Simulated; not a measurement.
Consider the ligand exchange at a B–N bond: `COB(N)OC` + H₂S → `COB(S)OC` + NH₃.

Calculated with an electronic-structure code (gas phase, PBE0-D4/def2-TZVP geometries, no zero-point term in ΔE). CCSD(T)/CBS is the MP2 limit (def2-TZVPP, def2-QZVPP) plus CCSD(T) − MP2 in def2-TZVPP, frozen cores. This one scheme is used for every species. DFT in def2-TZVPP. B3LYP here is the variant with VWN-RPA as its local correlation; programs differ in this. Each species was taken in one conformer, which may not be the lowest.

| level | ΔE (kJ/mol) | difference from CCSD(T)/CBS |
| --- | --- | --- |
| r2SCAN-D4 | 24.0 | -0.9 |
| PBE0-D4 | 23.9 | -1.0 |
| B3LYP-D4 | 28.2 | 3.3 |
| ωB97X-V | 27.0 | 2.1 |
| PBE | 21.6 | -3.3 |
| PBE0 | 25.8 | 0.9 |
| B3LYP | 31.8 | 6.9 |
| MP2/def2-TZVPP | 21.8 | -3.1 |
| CCSD/def2-TZVPP | 30.0 | 5.1 |
| CCSD(T)/def2-TZVPP | 26.0 | 1.1 |
| HF/def2-QZVPP | 42.0 | 17.1 |
| MP2/def2-QZVPP | 21.4 | -3.5 |
| SCS-MP2/def2-QZVPP | 25.1 | 0.2 |
| HF/CBS(def2) | 42.1 | 17.2 |
| MP2/CBS(def2) | 20.7 | -4.2 |
| CCSD/CBS(def2) | 28.9 | 4.0 |
| CCSD(T)/CBS | 24.9 | 0 |

Largest T1 diagnostic among the species: 0.012.

In def2-TZVPP, CCSD(T) changes the Hartree–Fock value by −15.2 kJ/mol (the triples alone add −4.0 kJ/mol) and MP2 changes it by −19.4 kJ/mol. The D4 term adds −3.6 kJ/mol with B3LYP and −1.9 kJ/mol with PBE0; it sums over pairs of atoms, weighted by their polarisabilities, and B3LYP, whose exchange is more repulsive, gets the larger term. From PBE to PBE0 (25 % exact exchange), in def2-TZVPP and without D4, ΔE moves by +4.3 kJ/mol.

CCSD(T)/CBS has its own doubt, a few kJ/mol and more with outer-core shells, so smaller differences from it don't rank the levels.

Wall times of runs on species here (3 to 14 atoms): PBE0-D4/def2-TZVPP single point (4 runs), 0.25 to 2.4 s each on 2 to 8 threads, plus one NVIDIA H100 GPU for one of the runs; PBE0-D4/def2-TZVP relaxation (4 runs), 0.6 to 76 s each on 2 to 8 threads, plus one NVIDIA H100 GPU for one of the runs. They ran on AMD EPYC 7R13 or Arm Neoverse V1 (where recorded). Some hosts and some GPUs were shared with other jobs. The program was a development build.
